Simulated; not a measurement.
Np57+, configuration [Kr]. Method: Dirac Kohn-Sham, LB94 model potential, spin-unpolarised, spherical densities, finite nucleus; Fermi nuclear charge, rms radius 5.7436 fm; computed with a radial shooting solver on a logarithmic mesh with Libxc functionals.

Spin-orbit splittings of the eigenvalues, e(l+1/2) - e(l-1/2), with zeta = 2 splitting/(2l+1) and mean radii in bohr:

| shell | occ. | splitting (eV) | zeta (eV) | <r> j=l-1/2 | <r> j=l+1/2 |
|---|---|---|---|---|---|
| 2p | 6 | 4075 | 2716 | 0.04479 | 0.05512 |
| 3p | 6 | 970.4 | 646.9 | 0.1338 | 0.1513 |
| 3d | 10 | 198.7 | 79.49 | 0.1301 | 0.1353 |
| 4p | 6 | 327.9 | 218.6 | 0.2807 | 0.3066 |
| 4d | 0 | ? | ? | 0.2922 | 0.2991 |

Estimate the 4d splitting.

Answer. 67.86 eV (zeta = 27.14 eV).

The calculation behind this took 0.19 s of wall time on one thread (processor not recorded).
